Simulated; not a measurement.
Exchange energies: the exact (Fock) value of the Kohn-Sham orbitals and density-functional approximations, in hartree. Species: Ru3+ [Kr] 4d5; Mo [Kr] 4d5 5s1; S+ [Ne] 3s2 3p3; At2+ [Hg] 6p3. All-electron calculation, non-relativistic Kohn-Sham, exchange-only LDA, spin-polarised, spherical densities, point nucleus. Program: a radial shooting solver on a logarithmic mesh with Libxc functionals. Every spin shell is full or empty, so the densities are truly spherical. Functionals are evaluated on that one density, not self-consistently.

| functional | Ru3+ | Mo | S+ | At2+ |
|---|---|---|---|---|
| exact | -128.209 | -119.645 | -24.6816 | -379.600 |
| LDA | -121.59 | -113.48 | -22.721 | -365.45 |
| PBE | -127.62 | -119.19 | -24.552 | -378.21 |
| PBEsol | -125.13 | -116.83 | -23.823 | -372.84 |
| revPBE | -127.83 | -119.39 | -24.654 | -378.52 |
| PW91 | -128.17 | -119.71 | -24.655 | -379.66 |
| WC | -127.01 | -118.61 | -24.292 | -377.20 |
| AM05 | -122.09 | -113.94 | -22.967 | -366.16 |
| EV93 | -127.93 | -119.49 | -24.988 | -377.49 |
| TPSS | -127.89 | -119.46 | -24.738 | -377.82 |
| revTPSS | -127.05 | -118.65 | -24.571 | -376.10 |
| r2SCAN | -128.10 | -119.61 | -24.688 | -378.80 |
| MS2 | -127.50 | -119.08 | -24.709 | -376.97 |
| Tao-Mo | -127.20 | -118.80 | -24.651 | -376.34 |

Timing: 4 timed runs behind this needed 0.12 to 0.32 s of wall time each, on one thread (processor not recorded).
